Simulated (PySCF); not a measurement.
tetracene (C18H12): Chemical shifts up a ladder of levels

System: tetracene (C18H12), SMILES c1ccc2cc3cc4ccccc4cc3cc2c1.

Atom-mapped SMILES (hydrogens are numbered by the atom that bears them): [cH:1]1[cH:2][cH:3][c:4]2[cH:5][c:6]3[cH:7][c:8]4[cH:9][cH:10][cH:11][cH:12][c:13]4[cH:14][c:15]3[cH:16][c:17]2[cH:18]1

GIAO shifts in ppm, gas phase, PySCF SCF with an in-house response code; 1H, 13C and 29Si against isolated TMS and 19F against isolated CFCl3 at the same level and kind of geometry; averaged over atoms that symmetry or fast rotation interchanges.

```json
{"atom": "C1/2/10/11", "KT3/pcSseg-1 on GFN2-xTB": "119.5", "PBE0/pcSseg-2 on PBE0-D3(BJ)": "134.6"}
{"atom": "C3/9/12/18", "KT3/pcSseg-1 on GFN2-xTB": "123.0", "PBE0/pcSseg-2 on PBE0-D3(BJ)": "139.0"}
{"atom": "C4/8/13/17", "KT3/pcSseg-1 on GFN2-xTB": "123.3", "PBE0/pcSseg-2 on PBE0-D3(BJ)": "140.8"}
{"atom": "C5/7/14/16", "KT3/pcSseg-1 on GFN2-xTB": "121.4", "PBE0/pcSseg-2 on PBE0-D3(BJ)": "136.8"}
{"atom": "C6/15", "KT3/pcSseg-1 on GFN2-xTB": "121.6", "PBE0/pcSseg-2 on PBE0-D3(BJ)": "138.9"}
{"atom": "H on 1/2/10/11", "KT3/pcSseg-1 on GFN2-xTB": "7.56", "PBE0/pcSseg-2 on PBE0-D3(BJ)": "7.76"}
{"atom": "H on 3/9/12/18", "KT3/pcSseg-1 on GFN2-xTB": "8.08", "PBE0/pcSseg-2 on PBE0-D3(BJ)": "8.41"}
{"atom": "H on 5/7/14/16", "KT3/pcSseg-1 on GFN2-xTB": "8.69", "PBE0/pcSseg-2 on PBE0-D3(BJ)": "9.09"}
```

(1) What are the shifts at WP04/pcSseg-2 on PBE0-D3(BJ)?

Answers

(1) 
```
          atom  shift / ppm
    C1/2/10/11        133.8
    C3/9/12/18        137.8
    C4/8/13/17        141.7
    C5/7/14/16        135.4
         C6/15        139.7
H on 1/2/10/11         7.41
H on 3/9/12/18         8.04
H on 5/7/14/16         8.73
```

Wall-clock times with 30 atoms in the input: KT3/pcSseg-1 NMR shielding, 31 s on one thread of Arm Neoverse V1; PBE0/pcSseg-2 NMR shielding, 1.9 min on 2 threads of Arm Neoverse V2; WP04/pcSseg-2 NMR shielding, 2.1 min on 2 threads of Arm Neoverse V2. The times give a sense of scale, and aren't a controlled comparison. The hosts were shared with other jobs.
